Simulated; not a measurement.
Reactions of ClGeH₄In, SMILES `[Cl][InH][GeH3]`.

Computed with an electronic-structure code on PBE0-D4/def2-TZVP structures; ΔE is electronic, products minus reactants. CCSD(T)/CBS is the MP2 limit (def2-TZVPP, def2-QZVPP) plus CCSD(T) − MP2 in def2-TZVPP, frozen cores. This one scheme is used for every species. DFT in def2-TZVPP. Elements past krypton have def2 core potentials. For Ge, I, In outer-core shells are correlated without core-valence functions, which leaves a few kJ/mol of doubt a bond. Scalar relativity is left out up to krypton. One conformer a species, not always the lowest.

```tsv
reaction	ωB97X-V (kcal/mol)	PBE0-D4 (kcal/mol)	CCSD(T)/CBS(def2) (kcal/mol)
`[Cl][InH][GeH3]` + HI → `[Cl][InH][I]` + GeH₄	-21.6	-20.7	-22.0
`[Cl][InH][GeH3]` + `[AlH2][I]` → `[Cl][InH][I]` + `[AlH2][GeH3]`	10.1	9.9	10.1
`[Cl][InH][GeH3]` + `[NH2][GeH2][F]` → `[F][GeH2][NH][GeH3]` + `[Cl][InH2]`	10.8	13.7	12.3
`[Cl][InH][GeH3]` + `CCNC` → `CC[N](C)[InH][Cl]` + GeH₄	10.2	12.6	8.5
`[Cl][InH][GeH3]` + `BNC` → `B[N](C)[GeH3]` + `[Cl][InH2]`	13.4	16.4	14.5
`[Cl][InH][GeH3]` → `[Cl][InH2]` + `[GeH2]`	54.3	56.3	54.9
`[Cl][InH][GeH3]` + `N=C=O` → `O=C=[N][InH][Cl]` + GeH₄	-3.2	0.1	-2.8
`[Cl][InH][GeH3]` + NH₃ → `[NH2][GeH3]` + `[Cl][InH2]`	13.2	16.1	15.7
```

Largest T1 diagnostic: 0.018, for `N=C=O`.

Wall-clock times of runs on species here: PBE0-D4/def2-TZVP vibrational analysis (17 runs), 3 s to 2.5 min each. They ran on 2 to 4 threads of various AMD EPYC and Arm Neoverse processors (where recorded), plus one NVIDIA H100 GPU for 2 of the runs. Some shared hosts and GPUs; development build.
